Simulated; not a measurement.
A short molecular-dynamics run on Rh(C5H4Cl)(CO)2 (C7H4ClO2Rh).

```yaml
crystal:
  periodic: [false, false, false]
  atoms:
    - {symbol: Rh, position_ang: [0.045176, -0.010579, -0.856239]}
    - {symbol: C, position_ang: [-1.152048, -0.022810, 1.074087]}
    - {symbol: Cl, position_ang: [-2.877371, -0.071067, 1.194744]}
    - {symbol: C, position_ang: [-0.361067, 1.186539, 1.102667]}
    - {symbol: C, position_ang: [0.996557, 0.771665, 1.072037]}
    - {symbol: C, position_ang: [1.039409, -0.682031, 1.082385]}
    - {symbol: C, position_ang: [-0.291960, -1.179799, 1.129998]}
    - {symbol: H, position_ang: [-0.753082, 2.208466, 1.127862]}
    - {symbol: H, position_ang: [1.870081, 1.434722, 1.068666]}
    - {symbol: H, position_ang: [1.951348, -1.291261, 1.093163]}
    - {symbol: H, position_ang: [-0.620226, -2.222881, 1.181393]}
    - {symbol: C, position_ang: [1.354746, -0.031532, -2.166924]}
    - {symbol: O, position_ang: [2.187679, -0.045167, -2.978567]}
    - {symbol: C, position_ang: [-1.274379, -0.018983, -2.161333]}
    - {symbol: O, position_ang: [-2.114855, -0.025251, -2.963940]}
basis:
  gaussian: {orbitals: def2-SVP}
hamiltonian: {xc: {name: PBE}, dispersion: d3bj}
md: {timestep: 1 fs, n_steps: 12, ensemble: nvt_langevin, temperature: 1500, initial_velocities: maxwell_boltzmann, friction: 0.01, seed: 271}
scf: {omitted_lower_state_checks: [starts]}
```

```sh
$ dft run in.yaml --threads 4 --pin off --events-out ev --progress --plain --max-ram 9574MiB
```

| step | time (fs) | potential energy (eV) | kinetic (eV) | T (K) |
| --- | --- | --- | --- | --- |
| 0 | 0.0 | -26921.5535 | 2.7145 | 1400 |
| 1 | 1.0 | -26921.4169 | 2.6295 | 1356 |
| 2 | 2.0 | -26921.1586 | 2.1344 | 1101 |
| 3 | 3.0 | -26921.0419 | 1.9431 | 1002 |
| 4 | 4.0 | -26921.0039 | 1.9041 | 982 |
| 5 | 5.0 | -26920.8731 | 1.7461 | 901 |
| 6 | 6.0 | -26920.6429 | 1.5437 | 796 |
| 7 | 7.0 | -26920.4385 | 1.4767 | 762 |
| 8 | 8.0 | -26920.3711 | 1.3709 | 707 |
| 9 | 9.0 | -26920.4565 | 1.5675 | 808 |
| 10 | 10.0 | -26920.5881 | 1.5886 | 819 |
| 11 | 11.0 | -26920.5622 | 1.6723 | 863 |
| 12 | 12.0 | -26920.3367 | 1.3615 | 702 |

Velocities are drawn at the set temperature; a run this short doesn't reach equilibrium. Under Langevin dynamics the printed temperature counts 3N degrees of freedom, so it starts below the set value.

In the def2 sets Rh takes a core potential; there is no spin–orbit coupling.

Frames (Å, forces in eV/Å):

```xyz
15
time=0.0 fs
Rh    0.045   -0.011   -0.856    0.005    0.000    0.028
C    -1.152   -0.023    1.074    0.019    0.000   -0.002
Cl   -2.877   -0.071    1.195   -0.013    0.000    0.005
C    -0.361    1.187    1.103   -0.003   -0.003   -0.002
C     0.997    0.772    1.072    0.002   -0.004    0.000
C     1.039   -0.682    1.082    0.002    0.006   -0.001
C    -0.292   -1.180    1.130   -0.005    0.002   -0.002
H    -0.753    2.208    1.128    0.001   -0.005   -0.001
H     1.870    1.435    1.069   -0.004   -0.003   -0.001
H     1.951   -1.291    1.093   -0.004    0.003   -0.001
H    -0.620   -2.223    1.181    0.001    0.005   -0.001
C     1.355   -0.032   -2.167    0.007    0.000   -0.010
O     2.188   -0.045   -2.979    0.001    0.000    0.002
C    -1.274   -0.019   -2.161   -0.010    0.000   -0.013
O    -2.115   -0.025   -2.964    0.000    0.000    0.000
15
time=1.0 fs
Rh    0.054   -0.014   -0.855   -0.425    0.007    0.102
C    -1.162   -0.006    1.082    0.392   -0.888   -0.128
Cl   -2.879   -0.066    1.188   -0.202    0.098    0.024
C    -0.353    1.180    1.105   -0.574   -0.330    0.119
C     0.984    0.769    1.081   -0.104   -0.871   -0.059
C     1.032   -0.686    1.074   -0.947    0.172    0.128
C    -0.308   -1.188    1.119    0.717    2.814   -0.098
H    -0.749    2.175    1.144   -0.228    0.879    0.011
H     1.820    1.434    1.081    0.935    0.587    0.015
H     1.914   -1.303    1.121    0.659   -0.320   -0.071
H    -0.639   -2.174    1.111   -0.666   -2.164    0.104
C     1.349   -0.030   -2.150    1.064    0.004   -1.125
O     2.178   -0.036   -2.982   -0.762   -0.005    0.807
C    -1.273   -0.020   -2.172    0.237    0.030    0.304
O    -2.123   -0.022   -2.961   -0.097   -0.014   -0.132
15
time=2.0 fs
Rh    0.062   -0.017   -0.854   -0.837    0.044    0.196
C    -1.172    0.011    1.088    0.654   -1.776   -0.262
Cl   -2.881   -0.061    1.180   -0.390    0.195    0.043
C    -0.348    1.175    1.107   -1.223   -0.277    0.237
C     0.971    0.766    1.090    0.084   -1.536   -0.125
C     1.025   -0.691    1.066   -1.551    0.205    0.241
C    -0.325   -1.193    1.107    1.258    4.800    0.016
H    -0.752    2.151    1.164   -0.332    1.427    0.020
H     1.779    1.434    1.091    1.611    1.027    0.042
H     1.885   -1.315    1.151    1.044   -0.500   -0.118
H    -0.663   -2.143    1.047   -1.173   -3.623    0.017
C     1.343   -0.027   -2.136    1.906    0.005   -2.030
O     2.169   -0.028   -2.986   -1.299   -0.012    1.406
C    -1.271   -0.020   -2.182    0.249    0.040    0.401
O    -2.133   -0.020   -2.958   -0.001   -0.019   -0.083
15
time=3.0 fs
Rh    0.070   -0.020   -0.854   -1.202    0.087    0.236
C    -1.182    0.027    1.094    0.871   -2.447   -0.410
Cl   -2.883   -0.057    1.172   -0.591    0.279    0.063
C    -0.343    1.170    1.109   -2.241    0.395    0.373
C     0.957    0.762    1.098    0.994   -1.646   -0.173
C     1.016   -0.693    1.057   -1.667   -0.042    0.365
C    -0.341   -1.193    1.097    1.105    4.580    0.093
H    -0.762    2.142    1.185   -0.182    1.354   -0.003
H     1.756    1.442    1.100    1.663    0.987    0.069
H     1.864   -1.329    1.179    1.049   -0.436   -0.176
H    -0.695   -2.144    0.989   -1.008   -3.122   -0.008
C     1.340   -0.024   -2.125    2.405    0.004   -2.578
O     2.161   -0.021   -2.988   -1.531   -0.018    1.699
C    -1.268   -0.020   -2.191    0.270    0.052    0.516
O    -2.142   -0.017   -2.953    0.066   -0.026   -0.066
15
time=4.0 fs
Rh    0.078   -0.023   -0.853   -1.532    0.127    0.233
C    -1.191    0.039    1.099    0.969   -3.012   -0.554
Cl   -2.884   -0.052    1.165   -0.789    0.352    0.080
C    -0.339    1.163    1.112   -3.503    1.587    0.534
C     0.941    0.758    1.106    2.594   -1.294   -0.195
C     1.007   -0.693    1.047   -1.452   -0.495    0.513
C    -0.356   -1.191    1.087    0.467    2.874   -0.054
H    -0.771    2.145    1.203    0.120    0.850   -0.063
H     1.744    1.460    1.108    1.147    0.477    0.093
H     1.852   -1.342    1.204    0.786   -0.191   -0.268
H    -0.732   -2.171    0.928   -0.329   -1.285    0.210
C     1.340   -0.021   -2.116    2.555    0.006   -2.774
O     2.152   -0.014   -2.986   -1.451   -0.027    1.671
C    -1.264   -0.019   -2.201    0.399    0.063    0.722
O    -2.150   -0.015   -2.948    0.019   -0.031   -0.149
15
time=5.0 fs
Rh    0.084   -0.025   -0.853   -1.780    0.171    0.192
C    -1.199    0.049    1.104    0.936   -3.431   -0.698
Cl   -2.886   -0.048    1.157   -0.970    0.406    0.097
C    -0.338    1.156    1.115   -4.704    2.974    0.700
C     0.926    0.754    1.112    4.220   -0.754   -0.189
C     0.997   -0.692    1.037   -1.090   -0.987    0.676
C    -0.371   -1.187    1.076   -0.164    1.096   -0.325
H    -0.780    2.160    1.218    0.491    0.073   -0.147
H     1.735    1.486    1.115    0.517   -0.179    0.108
H     1.845   -1.352    1.225    0.421    0.105   -0.387
H    -0.773   -2.207    0.865    0.375    0.518    0.574
C     1.343   -0.019   -2.109    2.310    0.009   -2.554
O     2.142   -0.007   -2.983   -1.035   -0.034    1.282
C    -1.259   -0.017   -2.210    0.444    0.064    0.851
O    -2.158   -0.014   -2.942    0.030   -0.032   -0.179
15
time=6.0 fs
Rh    0.090   -0.027   -0.853   -1.962    0.220    0.104
C    -1.205    0.055    1.108    0.781   -3.622   -0.823
Cl   -2.887   -0.045    1.149   -1.100    0.445    0.110
C    -0.338    1.152    1.119   -5.543    4.062    0.834
C     0.915    0.749    1.116    5.373   -0.151   -0.158
C     0.986   -0.694    1.026   -0.607   -1.429    0.859
C    -0.387   -1.182    1.065   -0.586   -0.215   -0.579
H    -0.792    2.177    1.230    0.814   -0.616   -0.221
H     1.727    1.514    1.125    0.000   -0.800    0.104
H     1.840   -1.362    1.243    0.039    0.384   -0.523
H    -0.817   -2.235    0.803    0.883    1.709    0.930
C     1.346   -0.018   -2.105    1.812    0.010   -2.034
O     2.130    0.000   -2.980   -0.414   -0.035    0.644
C    -1.254   -0.015   -2.219    0.325    0.069    0.842
O    -2.165   -0.015   -2.938    0.186   -0.033   -0.089
15
time=7.0 fs
Rh    0.095   -0.028   -0.853   -2.109    0.278   -0.033
C    -1.209    0.059    1.110    0.590   -3.641   -0.918
Cl   -2.890   -0.043    1.140   -1.203    0.474    0.119
C    -0.342    1.149    1.123   -5.688    4.591    0.914
C     0.909    0.743    1.117    5.680    0.378   -0.128
C     0.973   -0.695    1.015   -0.125   -1.769    1.036
C    -0.402   -1.175    1.053   -0.811   -0.969   -0.747
H    -0.801    2.187    1.241    0.976   -0.962   -0.263
H     1.721    1.532    1.131   -0.287   -1.203    0.100
H     1.831   -1.367    1.258   -0.221    0.546   -0.645
H    -0.856   -2.244    0.743    1.173    2.254    1.202
C     1.350   -0.016   -2.103    1.052    0.005   -1.191
O     2.119    0.008   -2.975    0.422   -0.024   -0.268
C    -1.250   -0.015   -2.226    0.171    0.082    0.796
O    -2.172   -0.015   -2.933    0.377   -0.040    0.027
15
time=8.0 fs
Rh    0.100   -0.030   -0.852   -2.181    0.355   -0.244
C    -1.215    0.060    1.113    0.458   -3.442   -1.001
Cl   -2.892   -0.041    1.130   -1.323    0.479    0.127
C    -0.351    1.150    1.127   -5.027    4.480    0.940
C     0.908    0.737    1.117    4.953    0.736   -0.120
C     0.959   -0.696    1.005    0.174   -1.916    1.174
C    -0.418   -1.169    1.040   -0.848   -1.355   -0.817
H    -0.802    2.190    1.252    0.945   -0.978   -0.274
H     1.712    1.535    1.134   -0.223   -1.251    0.106
H     1.817   -1.362    1.271   -0.275    0.510   -0.720
H    -0.887   -2.231    0.691    1.290    2.342    1.376
C     1.355   -0.014   -2.105    0.012   -0.016   -0.001
O     2.108    0.017   -2.971    1.456    0.008   -1.440
C    -1.246   -0.016   -2.233    0.074    0.094    0.794
O    -2.179   -0.013   -2.929    0.515   -0.048    0.100
15
time=9.0 fs
Rh    0.104   -0.033   -0.851   -2.208    0.457   -0.471
C    -1.219    0.058    1.115    0.314   -2.983   -1.056
Cl   -2.896   -0.040    1.122   -1.418    0.465    0.131
C    -0.364    1.156    1.128   -3.656    3.663    0.900
C     0.911    0.732    1.116    3.390    0.894   -0.136
C     0.946   -0.699    0.995    0.272   -1.748    1.274
C    -0.434   -1.162    1.027   -0.608   -1.366   -0.747
H    -0.790    2.188    1.262    0.692   -0.633   -0.244
H     1.698    1.526    1.137    0.120   -1.019    0.116
H     1.804   -1.345    1.279   -0.143    0.257   -0.728
H    -0.906   -2.193    0.652    1.197    1.962    1.400
C     1.360   -0.013   -2.108   -0.987   -0.054    1.165
O     2.098    0.027   -2.971    2.409    0.058   -2.555
C    -1.243   -0.017   -2.238   -0.081    0.104    0.729
O    -2.185   -0.011   -2.926    0.710   -0.056    0.222
15
time=10.0 fs
Rh    0.108   -0.036   -0.850   -2.230    0.562   -0.653
C    -1.224    0.054    1.118    0.178   -2.320   -1.077
Cl   -2.900   -0.040    1.114   -1.499    0.434    0.132
C    -0.381    1.165    1.128   -1.853    2.195    0.783
C     0.919    0.726    1.116    1.218    0.713   -0.198
C     0.932   -0.704    0.987    0.306   -1.338    1.333
C    -0.450   -1.157    1.016   -0.080   -0.829   -0.447
H    -0.769    2.180    1.270    0.241    0.146   -0.151
H     1.684    1.505    1.141    0.766   -0.457    0.138
H     1.795   -1.318    1.280    0.090   -0.135   -0.672
H    -0.914   -2.133    0.631    0.818    0.956    1.169
C     1.364   -0.015   -2.109   -1.615   -0.090    1.922
O     2.089    0.038   -2.973    2.997    0.112   -3.275
C    -1.241   -0.019   -2.242   -0.207    0.122    0.679
O    -2.190   -0.007   -2.923    0.869   -0.071    0.317
15
time=11.0 fs
Rh    0.112   -0.039   -0.848   -2.271    0.663   -0.804
C    -1.228    0.048    1.120    0.008   -1.509   -1.070
Cl   -2.904   -0.040    1.106   -1.568    0.390    0.132
C    -0.399    1.175    1.128   -0.103    0.414    0.610
C     0.927    0.720    1.116   -1.066    0.198   -0.295
C     0.917   -0.711    0.980    0.368   -0.830    1.358
C    -0.465   -1.152    1.006    0.833    0.285    0.151
H    -0.746    2.169    1.277   -0.283    1.210    0.000
H     1.668    1.478    1.143    1.644    0.355    0.178
H     1.789   -1.292    1.271    0.321   -0.531   -0.586
H    -0.909   -2.065    0.621    0.057   -0.746    0.616
C     1.367   -0.017   -2.110   -1.838   -0.112    2.228
O     2.082    0.050   -2.977    3.204    0.155   -3.561
C    -1.240   -0.023   -2.246   -0.110    0.144    0.794
O    -2.195   -0.003   -2.918    0.806   -0.086    0.249
15
time=12.0 fs
Rh    0.115   -0.041   -0.847   -2.338    0.758   -0.909
C    -1.230    0.041    1.122   -0.289   -0.642   -1.035
Cl   -2.908   -0.041    1.098   -1.592    0.347    0.130
C    -0.416    1.184    1.130    1.165   -0.944    0.462
C     0.933    0.713    1.116   -2.774   -0.265   -0.367
C     0.904   -0.719    0.976    0.334   -0.305    1.316
C    -0.481   -1.147    0.995    2.137    1.863    1.057
H    -0.732    2.168    1.285   -0.624    1.925    0.123
H     1.660    1.455    1.139    2.324    1.004    0.214
H     1.786   -1.271    1.252    0.561   -0.896   -0.474
H    -0.904   -1.999    0.610   -1.005   -2.974   -0.256
C     1.368   -0.019   -2.110   -1.785   -0.116    2.204
O     2.076    0.063   -2.982    3.154    0.181   -3.538
C    -1.242   -0.026   -2.250    0.156    0.155    0.997
O    -2.198   -0.001   -2.912    0.574   -0.093    0.076
```

It took 58 s on 4 threads of Arm Neoverse V1 on a shared host.
